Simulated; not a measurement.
Consider the ligand exchange at the Si–C bond: `FC1([SiH3])N[SiH2]1` + `O[Si]1(O)CO1` → `O[Si]1(O[SiH3])CO1` + `FC1N[SiH2]1`.

Isolated molecules relaxed with PBE0-D4/def2-TZVP; ΔE leaves out vibrations. CCSD(T)/CBS is the MP2 limit (def2-TZVPP, def2-QZVPP) plus CCSD(T) − MP2 in def2-TZVPP, frozen cores. Each species was taken in one conformer, which may not be the lowest.

```csv
species,HF/def2-TZVPP energy (Eh)
`FC1([SiH3])N[SiH2]1`,-773.16257
`O[Si]1(O)CO1`,-553.94324
`O[Si]1(O[SiH3])CO1`,-844.09870
`FC1N[SiH2]1`,-483.06064
```

(1) Work out ΔE.

Largest T1 diagnostic among the species: 0.014.

Results:

(1) ΔE = (-844.09870) + (-483.06064) − (-773.16257) − (-553.94324) = -0.05353 Eh = -140.5 kJ/mol. CCSD(T)/CBS gives -110.0 kJ/mol.

In def2-TZVPP, CCSD(T) changes the Hartree–Fock value by +29.0 kJ/mol (the triples alone add +5.1 kJ/mol) and MP2 changes it by +28.3 kJ/mol. From PBE to PBE0 (25 % exact exchange), in def2-TZVPP and without D4, ΔE moves by −9.1 kJ/mol.

Wall times of runs on species here: PBE0-D4/def2-TZVP vibrational analysis (2 runs), 98 s to 3 min each. They ran on 2 threads of Arm Neoverse V1. Shared hosts; development build.
